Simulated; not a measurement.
The same hydrogenolysis along the group B, Al, Ga, In.

Calculated with an electronic-structure code (gas phase, PBE0-D4/def2-TZVP geometries, no zero-point term in ΔE). CCSD(T)/CBS is the MP2 limit (def2-TZVPP, def2-QZVPP) plus CCSD(T) − MP2 in def2-TZVPP, frozen cores. This one scheme is used for every species. Functionals use def2-TZVPP. def2 core potentials past Kr. For Ga, In outer-core shells are correlated without core-valence functions, which leaves a few kJ/mol of doubt a bond. Scalar relativity is left out up to krypton. Each species was taken in one conformer, which may not be the lowest.

| reaction | CCSD(T)/CBS(def2) (kJ/mol) |
| --- | --- |
| `CN(C)B(Cl)Cl` + H₂ → `ClBCl` + `CNC` | 118 |
| `C[N](C)[Al]([Cl])[Cl]` + H₂ → `[Cl][AlH][Cl]` + `CNC` | 76 |
| `C[N](C)[Ga]([Cl])[Cl]` + H₂ → `[Cl][GaH][Cl]` + `CNC` | ? |
| `C[N](C)[In]([Cl])[Cl]` + H₂ → `[Cl][InH][Cl]` + `CNC` | -6 |

Question: Fill in the missing values. (An estimate is asked.)

Answer: Computed: `C[N](C)[Ga]([Cl])[Cl]` + H₂ → `[Cl][GaH][Cl]` + `CNC`: +30.9 kJ/mol.

Largest T1 diagnostic: 0.014, for `C[N](C)[In]([Cl])[Cl]`.

Wall times of runs on species here: PBE0-D4/def2-TZVP vibrational analysis (10 runs), 0.15 s to 4.8 min each. They ran on 2 to 4 threads of various AMD EPYC, Arm Neoverse and Intel Xeon processors (where recorded), plus one NVIDIA H100 GPU for one of the runs. Some shared hosts and GPUs; development build.
